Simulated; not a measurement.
Reaction (substitution at a C–C bond): `C/C(O)=C(\C)Cl` + `OC(O)[SeH]` → `COC(O)[SeH]` + `C/C(Cl)=C\O`

Program: an electronic-structure code. Geometries: PBE0-D4/def2-TZVP. ΔE: electronic, gas phase. CCSD(T)/CBS is the MP2 limit (def2-TZVPP, def2-QZVPP) plus CCSD(T) − MP2 in def2-TZVPP, frozen cores. Double bonds are as drawn, so ΔE can hold a change between cis and trans. Functionals use def2-TZVPP. For Se outer-core shells are correlated without core-valence functions, which leaves a few kJ/mol of doubt a bond. Scalar relativity is left out up to krypton. Each species was taken in one conformer, which may not be the lowest.

`C/C(O)=C(\C)Cl`:

Z-matrix (Å, degrees):
```
C
C 1 1.487
H 1 1.086 2 112.7
H 1 1.093 2 109.5 3 -121.3
H 1 1.093 2 109.5 3 121.3
O 2 1.351 1 111.2 3 180.0
C 2 1.338 1 125.6 3 -0.0
H 6 0.968 2 108.1 1 180.0
C 7 1.484 2 129.2 1 0.0
Cl 7 1.751 2 117.0 1 180.0
H 9 1.094 7 111.0 2 -120.3
H 9 1.089 7 111.2 2 0.1
H 9 1.094 7 111.0 2 120.4
```

`OC(O)[SeH]`:

Cartesian coordinates in Å:
```
O -0.160 0.939 -1.065
C -0.334 -0.138 -0.232
O -1.169 0.308 0.763
Se 1.411 -0.849 0.486
H 0.490 0.703 -1.732
H -0.742 -1.013 -0.760
H -1.243 -0.384 1.426
H 1.748 0.435 1.114
```

`COC(O)[SeH]`:

Z-matrix (Å, degrees):
```
C
O 1 1.416
H 1 1.089 2 106.5
H 1 1.093 2 111.4 3 -119.7
H 1 1.097 2 110.7 3 118.6
C 2 1.369 1 113.2 3 -174.5
Se 6 1.974 2 109.2 1 169.9
O 6 1.393 2 108.9 1 -66.9
H 6 1.103 2 111.1 1 55.5
H 7 1.468 6 92.6 2 61.8
H 8 0.962 6 108.4 2 -172.1
```

`C/C(Cl)=C\O`:

Cartesian coordinates in Å:
```
C 0.189 1.138 -0.400
C -0.608 0.039 0.203
Cl -2.229 0.477 0.644
C -0.219 -1.212 0.433
O 0.995 -1.741 0.160
H 0.273 1.983 0.289
H 1.204 0.822 -0.656
H -0.282 1.505 -1.316
H -0.886 -1.938 0.881
H 1.562 -1.073 -0.237
```

Question: Is it downhill or uphill in electronic energy at CCSD(T)/CBS, and by how much? (An estimate is asked.)

Answer: the program gave: Uphill: ΔE = +18.3 kcal/mol.

Question: What do these levels give: r2SCAN-D4, PBE0-D4, B2PLYP, SCS-MP2/def2-TZVPP, HF/def2-QZVPP, MP2/def2-QZVPP? (Estimate.)

Answer: the program gave: r2SCAN-D4 19.5, PBE0-D4 19.3, B2PLYP 17.4, SCS-MP2/def2-TZVPP 17.3, HF/def2-QZVPP 14.4, MP2/def2-QZVPP 19.6 kcal/mol.

Largest T1 diagnostic among the species: 0.011.

In def2-TZVPP, CCSD(T) changes the Hartree–Fock value by +3.0 kcal/mol (the triples alone add +0.5 kcal/mol) and MP2 changes it by +4.7 kcal/mol.

Wall times of runs on species here (8 to 13 atoms): PBE0-D4/def2-TZVPP single point (4 runs), 2.3 to 4.6 s each on 2 to 4 threads, plus one NVIDIA H100 GPU for one of the runs; MP2/def2-QZVPP single point (4 runs), 9 to 36 s each on 2 to 4 threads, plus one NVIDIA H100 GPU for one of the runs; PBE0-D4/def2-TZVP relaxation (4 runs), 18 to 46 s each on 2 to 4 threads, plus one NVIDIA H100 GPU for one of the runs; PBE0-D4/def2-TZVP vibrational analysis (3 runs), 2 to 2.9 min each on 2 to 4 threads. They ran on various AMD EPYC, Arm Neoverse and Intel Xeon processors. The hosts and some GPUs were shared, so the times are rough. The program was a development build.
